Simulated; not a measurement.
C₄H₁₄B₂, singlet, at a GFN2-xTB geometry, atoms displaced at random by about 0.03 Å a coordinate; R2SCAN/STO-3G, gradient.

The program was given this input:
Input:
```yaml
crystal:
  periodic: [false, false, false]
  atoms:
    - {symbol: B, position_ang: [0.93077483, -0.02620664, -0.02952216]}
    - {symbol: B, position_ang: [-0.93421733, 0.02386784, -0.04402238]}
    - {symbol: H, position_ang: [0.03337526, 0.96085938, -0.01778414]}
    - {symbol: C, position_ang: [1.76643276, 0.03125093, 1.33295571]}
    - {symbol: H, position_ang: [2.40440341, -0.87648475, 1.47188214]}
    - {symbol: H, position_ang: [1.19354926, -0.01617165, 2.28349194]}
    - {symbol: H, position_ang: [2.39395738, 0.91063860, 1.40951158]}
    - {symbol: C, position_ang: [1.76099853, -0.03035474, -1.31157181]}
    - {symbol: H, position_ang: [2.42633543, -0.90983262, -1.45049162]}
    - {symbol: H, position_ang: [2.37778151, 0.82455617, -1.45512228]}
    - {symbol: H, position_ang: [1.18520322, -0.03634326, -2.27646428]}
    - {symbol: H, position_ang: [0.02889016, -0.99208009, -0.02603720]}
    - {symbol: C, position_ang: [-1.78558569, 0.03325301, 1.39590344]}
    - {symbol: H, position_ang: [-2.45098587, -0.79889491, 1.40579277]}
    - {symbol: H, position_ang: [-2.35471924, 0.88671006, 1.42062008]}
    - {symbol: H, position_ang: [-1.14863477, 0.07979500, 2.25706910]}
    - {symbol: C, position_ang: [-1.77948042, 0.02832343, -1.38528127]}
    - {symbol: H, position_ang: [-2.45382107, -0.90125995, -1.39219869]}
    - {symbol: H, position_ang: [-1.09746051, 0.00504737, -2.23769881]}
    - {symbol: H, position_ang: [-2.39037754, 0.92722030, -1.38000746]}
basis:
  gaussian:
    orbitals: STO-3G
hamiltonian:
  xc: r2scan
output: {forces: true}
```

Output, abridged:

```
Functional definition: r2SCAN
607 factors; integrals over basis functions are off by at most 1.2e-4 eV
mean field evaluation 1: about -5657.3312 eV, gradient 1.3e1 eV
mean field evaluation 2: about -5657.3777 eV, gradient 1.2e1 eV
mean field evaluation 4: about -5657.8256 eV, gradient 3.5e-1 eV
mean field evaluation 8: about -5657.6152 eV, gradient 2.8e-3 eV
mean field -5657.61523450 eV, -207.9135249986 hartree, gradient 8.3e-5 eV, S^2 0.000000; 0 other end points of the search recorded, 0 dependent functions left out
the calculation of the forces begins
reference -5657.61524236 eV, -207.9135252874 hartree; 24, 24 occupied and 20, 20 virtual orbitals, 607 factors
Total energy: -5657.61524236 eV, -207.9135252874 hartree
Atom 0 at     0.930775    -0.026207    -0.029522 Å, force     0.074527     0.021452     1.820656 eV/Å
Atom 1 at    -0.934217     0.023868    -0.044022 Å, force    -0.954430    -0.348829     1.998322 eV/Å
Atom 2 at     0.033375     0.960859    -0.017784 Å, force    -0.247598     0.215087    -0.096623 eV/Å
Atom 3 at     1.766433     0.031251     1.332956 Å, force    -0.682425    -1.722632     1.497265 eV/Å
Atom 4 at     2.404403    -0.876485     1.471882 Å, force     0.025871     0.680215    -0.786092 eV/Å
Atom 5 at     1.193549    -0.016172     2.283492 Å, force    -0.364074     0.466019    -0.619905 eV/Å
Atom 6 at     2.393957     0.910639     1.409512 Å, force     0.491560     0.436623    -0.249501 eV/Å
Atom 7 at     1.760999    -0.030355    -1.311572 Å, force    -0.340321    -1.464570    -3.852320 eV/Å
Atom 8 at     2.426335    -0.909833    -1.450492 Å, force    -0.215904     0.306136     0.715742 eV/Å
Atom 9 at     2.377782     0.824556    -1.455122 Å, force     1.074267     1.309915     0.498327 eV/Å
Atom 10 at     1.185203    -0.036343    -2.276464 Å, force    -0.100034    -0.086625     0.940011 eV/Å
Atom 11 at     0.028890    -0.992080    -0.026037 Å, force    -0.401305     0.124348     0.056245 eV/Å
Atom 12 at    -1.785586     0.033253     1.395903 Å, force     3.400708    -1.250696    -2.689986 eV/Å
Atom 13 at    -2.450986    -0.798895     1.405793 Å, force    -0.649663    -1.164356     0.319405 eV/Å
Atom 14 at    -2.354719     0.886710     1.420620 Å, force    -2.083454     2.913388    -0.084769 eV/Å
Atom 15 at    -1.148635     0.079795     2.257069 Å, force     0.550226    -0.476804     0.842954 eV/Å
Atom 16 at    -1.779480     0.028323    -1.385281 Å, force     0.217877    -1.880790     0.767982 eV/Å
Atom 17 at    -2.453821    -0.901260    -1.392199 Å, force     0.949900     1.580831    -0.186990 eV/Å
Atom 18 at    -1.097461     0.005047    -2.237699 Å, force    -0.344279     0.071936    -0.528948 eV/Å
Atom 19 at    -2.390378     0.927220    -1.380007 Å, force    -0.401449     0.269354    -0.361777 eV/Å
Dipole moment:    -0.027234     0.003694    -0.055242 e Å
```
